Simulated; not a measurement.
Isolated molecules relaxed with PBE0-D4/def2-TZVP; ΔE leaves out vibrations. CBS: MP2 limit from def2 TZ/QZ plus the TZ coupled-cluster correction, frozen cores. DFT in def2-TZVPP. B3LYP here is the variant with VWN-RPA as its local correlation; programs differ in this. HSE06 is defined as in plane-wave codes. Each species was taken in one conformer, which may not be the lowest.

Reaction (redistribution): `CC[N]([AlH2])[SiH3]` + `C[Si](N)(O)Cl` → `N[Si](O)([SiH3])Cl` + `CC[N](C)[AlH2]`

```tsv
level	ΔE (kJ/mol)	difference from CCSD(T)/CBS
BLYP-D4	132.2	-14.1
B97M-V	140.1	-6.2
B3LYP-D4	139.0	-7.3
HSE06-D4	130.4	-15.9
CAM-B3LYP-D4	143.3	-3.0
ωB97X-V	139.0	-7.3
B2PLYP	144.3	-2.0
PBE-QIDH	143.5	-2.8
PBE	119.0	-27.3
B3LYP	136.5	-9.8
BHLYP	147.0	0.7
CAM-B3LYP	142.0	-4.3
MP2/def2-SVP	141.4	-4.9
MP2/def2-TZVPP	155.1	8.8
CCSD(T)/def2-TZVPP	144.6	-1.7
CCSD/CBS(def2)	148.2	1.9
CCSD(T)/CBS	146.3	0
```

Largest T1 diagnostic among the species: 0.012.

From BLYP to BHLYP (50 % exact exchange), in def2-TZVPP and without D4, ΔE moves by +18.3 kJ/mol. At CCSD(T), def2-SVP lies −17.0 kJ/mol from the extrapolated value and def2-TZVPP −1.7 kJ/mol. Leaving LDA and LC-ωPBE aside and taking each functional with its dispersion term where it has one, the values, not all of them listed here, spread over 28.5 kJ/mol, from PBE-D4 to ωB97M-V.

CCSD(T)/CBS has its own doubt, a few kJ/mol and more with outer-core shells, so smaller differences from it don't rank the levels.

Wall-clock times of runs on species here (11 to 15 atoms): BLYP-D4/def2-TZVPP single point (4 runs), 2 to 3.1 s each; PBE0-D4/def2-TZVPP single point (4 runs), 2.8 to 5.5 s each; B97M-V/def2-TZVPP single point (4 runs), 7.5 to 15 s each; CCSD(T)/def2-TZVPP single point (4 runs), 3.1 to 19 min each. They ran on 4 threads of Arm Neoverse V1 (where recorded). Some hosts were shared, and the program was a development build.
